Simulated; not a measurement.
Results of a calculation; reference values are marked as such.
Gd3+, configuration [Xe] 4f7. Code: a radial shooting solver on a logarithmic mesh with Libxc functionals. Model: scalar-relativistic Kohn-Sham, r2SCAN, spin-polarised, spherical densities, finite nucleus; open shells are filled with parallel spins first (spin-orbit coupling, left out, can overturn this in heavy ions); meta-GGA in the generalised Kohn-Sham scheme; Fermi nuclear charge, rms radius 5.1569 fm.

Local quantities along the radius. ELF = 1/(1 + alpha^2) is the electron localisation function; alpha = (tau - tau_W)/tau_unif compares the Pauli kinetic energy density with that of the uniform gas (summed over spins). tau is taken from the large components.

r (bohr),ELF,alpha
0.00104,0.999,0.02398
0.001192,0.999,0.02428
0.001366,0.999,0.02474
0.001577,0.999,0.02543
0.001807,0.999,0.02630
0.002087,0.999,0.02751
0.002391,0.999,0.02897
0.002739,0.999,0.03083
0.003163,0.999,0.03335
0.003624,0.999,0.03639
0.004152,0.998,0.04028
0.004795,0.998,0.04563
0.005494,0.997,0.05229
0.006294,0.996,0.06113
0.007269,0.995,0.07390
0.008328,0.992,0.09066
0.009618,0.987,0.1159
0.01102,0.978,0.1507
0.01262,0.961,0.2020
0.01458,0.925,0.2844
0.0167,0.860,0.4028
0.01914,0.750,0.5776
0.0221,0.589,0.8356
0.02532,0.442,1.125
0.02901,0.349,1.367
0.0335,0.328,1.431
0.03838,0.382,1.273
0.04433,0.501,0.9989
0.05079,0.626,0.7732
0.05818,0.714,0.6332
0.0672,0.745,0.5847
0.07698,0.710,0.6386
0.0882,0.602,0.8123
0.1019,0.441,1.127
0.1167,0.343,1.383
0.1348,0.369,1.308
0.1544,0.504,0.9918
0.1769,0.656,0.7237
0.2043,0.740,0.5925
0.2341,0.724,0.6177
0.2682,0.577,0.8561
0.3097,0.315,1.473
0.3548,0.223,1.866
0.4065,0.357,1.341
0.4695,0.614,0.7924
0.5379,0.726,0.6148
0.6212,0.714,0.6328
0.7117,0.611,0.7985
0.8153,0.449,1.108
0.9416,0.333,1.416
1.079,0.357,1.341
1.236,0.493,1.014
1.427,0.632,0.7635
1.635,0.681,0.6845
1.874,0.645,0.7413
2.164,0.512,0.9771
2.479,0.308,1.500
2.863,0.111,2.826
3.28,0.026,6.112
3.758,0.004,15.88
4.34,0.000,54.53
4.972,0.000,220.7

On this mesh the ELF has minima near r = 0.034, 0.12, 0.35, 0.94 bohr, which separate the shells, and maxima near 0.067 (0.75), 0.20 (0.74), 0.54 (0.73), 1.6 (0.68).

Self-consistent cycle (total energy in hartree, residual of the potential): 1: -11258.07442, 1e+01; 2: -11267.66056, 5e+00; 3: -11270.25890, 9e-01; 4: -11270.33164, 1e+00; 5: -11270.49109, 5e-02; 6: -11270.49759, 3e-03; 7: -11270.49768, 2e-03; 8: -11270.49767, 1e-03; 9: -11270.49767, 7e-05; 10: -11270.49767, 2e-05; 11: -11270.49767, 1e-06.

Time and hardware: the run behind this took 0.29 s of wall time on one thread (processor not recorded).
